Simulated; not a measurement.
Input (PBE/def2-TZVPD):

Input:
```yaml
crystal:
  periodic: [false, false, false]
  atoms:
    - {symbol: Na, position_ang: [-0.00000000, -0.00000000, -0.86720303]}
    - {symbol: F, position_ang: [0.00000000, 0.00000000, 1.05991481]}
basis:
  gaussian:
    orbitals: def2-TZVPD
hamiltonian:
  xc: {name: PBE}
total_charge: -1
magnetization: {spin_polarized: true, initial_magnetization: 1}
```

Output:

```
WARN dft: RAYON_NUM_THREADS=1 ignored (pool sized by the plan → 1); use --threads N
Functional definition: PBE
integrals: 0.02 GiB planned
515 factors; their error is unknown
mean field: 0.18 GiB planned
mean field evaluation 1: about -6812.9562 eV, gradient 1.1e2 eV
mean field evaluation 2: about -6921.6671 eV, gradient 2.8e2 eV
mean field evaluation 4: about -7040.7733 eV, gradient 1.7e2 eV
mean field evaluation 8: about -7080.2736 eV, gradient 1.3e2 eV
mean field evaluation 16: about -7130.3144 eV, gradient 2.0e-5 eV
mean field evaluation 32: about -7129.5784 eV, gradient 5.8e-1 eV
mean field -7130.31443019 eV, -262.0342222086 hartree, gradient 3.5e-5 eV, S^2 0.750081; 6 other end points of the search recorded, 0 dependent functions left out
reference -7130.31449062 eV, -262.0342244297 hartree; 11, 10 occupied and 64, 65 virtual orbitals, 515 factors
Total energy: -7130.31449062 eV, -262.0342244297 hartree
```
